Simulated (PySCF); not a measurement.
Isomers of C6H7F2N.

All values: PBE0/pcSseg-1 (PySCF) at GFN2-xTB geometries, gas phase, one conformer each.

Task: Rank by dipole moment, lowest first.
A. `[N:1]#[C:2][C@@H:3]1[CH2:4][CH2:5][C@@:6]1([F:7])[CH2:8][F:9]` with C5–C6–C8–F9 52°, C2–C3–C4–C5 -107°, C3–C4–C5–C6 -9°, C4–C5–C6–F7 127°, C2–C3–C6–C5 107°
B. `[CH3:1][c:2]1[cH:3][c:4]([CH2:5][F:6])[nH:7][c:8]1[F:9]` with C3–C4–C5–F6 -118°
C. `[CH3:1]/[C:2]([CH2:3][C:4]#[N:5])=[C:6](\[F:7])[CH2:8][F:9]` with C1–C2–C3–C4 108°, C2–C6–C8–F9 -55°
D. `[CH3:1]/[CH:2]=[C:3](/[F:4])[CH2:5][C@H:6]([F:7])[C:8]#[N:9]` with C2–C3–C5–C6 -105°, C3–C5–C6–F7 -178°

Result: B (1.46 D), D (2.59 D), C (2.80 D), A (4.04 D).

Task: Rank by HOMO energy, highest first.
A. `[N:1]#[C:2][C@@H:3]1[CH2:4][C@@H:5]([F:6])[CH2:7][C@H:8]1[F:9]` with C2–C3–C4–C5 -160°, C3–C4–C5–F6 -83°, C4–C5–C7–C8 -20°, C5–C7–C8–F9 -123°
B. `[CH3:1]/[CH:2]=[C:3](/[F:4])[CH2:5][C@H:6]([F:7])[C:8]#[N:9]` with C2–C3–C5–C6 -105°, C3–C5–C6–F7 -178°
C. `[N:1]#[C:2][C@@:3]1([F:4])[CH2:5][CH2:6][C@@H:7]([F:8])[CH2:9]1` with C2–C3–C5–C6 155°, C3–C5–C6–C7 -40°, C5–C6–C7–F8 -85°, C6–C7–C9–C3 -13°
D. `[N:1]#[C:2][C@@H:3]1[CH2:4][CH2:5][C@@:6]1([F:7])[CH2:8][F:9]` with C5–C6–C8–F9 52°, C2–C3–C4–C5 -107°, C3–C4–C5–C6 -9°, C4–C5–C6–F7 127°, C2–C3–C6–C5 107°
E. `[CH3:1][c:2]1[cH:3][c:4]([CH2:5][F:6])[nH:7][c:8]1[F:9]` with C3–C4–C5–F6 -118°

Result: E (-6.17 eV), B (-7.52 eV), D (-9.10 eV), A (-9.28 eV), C (-9.47 eV).

Task: Rank by the highest IAO charge on any atom, lowest value first.
A. `[CH3:1]/[CH:2]=[C:3](/[F:4])[CH2:5][C@H:6]([F:7])[C:8]#[N:9]` with C2–C3–C5–C6 -105°, C3–C5–C6–F7 -178°
B. `[N:1]#[C:2][C@@H:3]1[CH2:4][C@@H:5]([F:6])[CH2:7][C@H:8]1[F:9]` with C2–C3–C4–C5 -160°, C3–C4–C5–F6 -83°, C4–C5–C7–C8 -20°, C5–C7–C8–F9 -123°
C. `[N:1]#[C:2][C@@H:3]1[CH2:4][CH2:5][C@@:6]1([F:7])[CH2:8][F:9]` with C5–C6–C8–F9 52°, C2–C3–C4–C5 -107°, C3–C4–C5–C6 -9°, C4–C5–C6–F7 127°, C2–C3–C6–C5 107°
D. `[H]/[N:1]=[C:2]1\[CH:3]=[C:4]([CH:5]([F:6])[F:7])[CH2:8][CH2:9]1` with C3–C4–C5–F6 -128°
E. `[CH3:1][c:2]1[cH:3][c:4]([CH2:5][F:6])[nH:7][c:8]1[F:9]` with C3–C4–C5–F6 -118°
F. `[N:1]#[C:2][C@@:3]1([F:4])[CH2:5][CH2:6][C@@H:7]([F:8])[CH2:9]1` with C2–C3–C5–C6 155°, C3–C5–C6–C7 -40°, C5–C6–C7–F8 -85°, C6–C7–C9–C3 -13°

Result: B (+0.192 e), A (+0.255 e), F (+0.280 e), C (+0.314 e), E (+0.331 e), D (+0.440 e).

All values together:

```csv
SMILES,μ (D),HOMO (eV),LUMO (eV),lowest IAO charge (e),highest IAO charge (e),lowest Hirshfeld charge (e),highest Hirshfeld charge (e)
Cc1cc(CF)[nH]c1F,1.46,-6.17,0.54,-0.426 (C),+0.331 (C),-0.140 (F),+0.159 (H)
N#C[C@@]1(F)CC[C@@H](F)C1,3.90,-9.47,-0.02,-0.333 (F),+0.280 (C),-0.203 (N),+0.128 (C)
[H]/N=C1\C=C(C(F)F)CC1,1.36,-7.50,-1.52,-0.459 (N),+0.440 (C),-0.249 (N),+0.149 (C)
N#C[C@@H]1CC[C@@]1(F)CF,4.04,-9.10,0.43,-0.323 (F),+0.314 (C),-0.225 (N),+0.107 (C)
C/C=C(/F)C[C@H](F)C#N,2.59,-7.52,-0.40,-0.420 (C),+0.255 (C),-0.194 (N),+0.092 (C)
N#C[C@@H]1C[C@@H](F)C[C@H]1F,4.00,-9.28,0.55,-0.331 (F),+0.192 (H),-0.226 (N),+0.084 (C)
C/C(CC#N)=C(\F)CF,2.80,-7.63,-0.60,-0.426 (C),+0.250 (C),-0.229 (N),+0.086 (C)
```

Conformers: `[CH3:1][c:2]1[cH:3][c:4]([CH2:5][F:6])[nH:7][c:8]1[F:9]` with C3–C4–C5–F6 -118°; `[N:1]#[C:2][C@@:3]1([F:4])[CH2:5][CH2:6][C@@H:7]([F:8])[CH2:9]1` with C2–C3–C5–C6 155°, C3–C5–C6–C7 -40°, C5–C6–C7–F8 -85°, C6–C7–C9–C3 -13°; `[H]/[N:1]=[C:2]1\[CH:3]=[C:4]([CH:5]([F:6])[F:7])[CH2:8][CH2:9]1` with C3–C4–C5–F6 -128°; `[N:1]#[C:2][C@@H:3]1[CH2:4][CH2:5][C@@:6]1([F:7])[CH2:8][F:9]` with C5–C6–C8–F9 52°, C2–C3–C4–C5 -107°, C3–C4–C5–C6 -9°, C4–C5–C6–F7 127°, C2–C3–C6–C5 107°; `[CH3:1]/[CH:2]=[C:3](/[F:4])[CH2:5][C@H:6]([F:7])[C:8]#[N:9]` with C2–C3–C5–C6 -105°, C3–C5–C6–F7 -178°; `[N:1]#[C:2][C@@H:3]1[CH2:4][C@@H:5]([F:6])[CH2:7][C@H:8]1[F:9]` with C2–C3–C4–C5 -160°, C3–C4–C5–F6 -83°, C4–C5–C7–C8 -20°, C5–C7–C8–F9 -123°; `[CH3:1]/[C:2]([CH2:3][C:4]#[N:5])=[C:6](\[F:7])[CH2:8][F:9]` with C1–C2–C3–C4 108°, C2–C6–C8–F9 -55°.

Timing: 7 timed runs behind this (PBE0/pcSseg-1 NMR shielding; inputs of 16 atoms) needed 23 to 63 s of wall time each (median 45 s), on one thread of Arm Neoverse N1 (where recorded). Some hosts were shared with other jobs, which can slow a run.
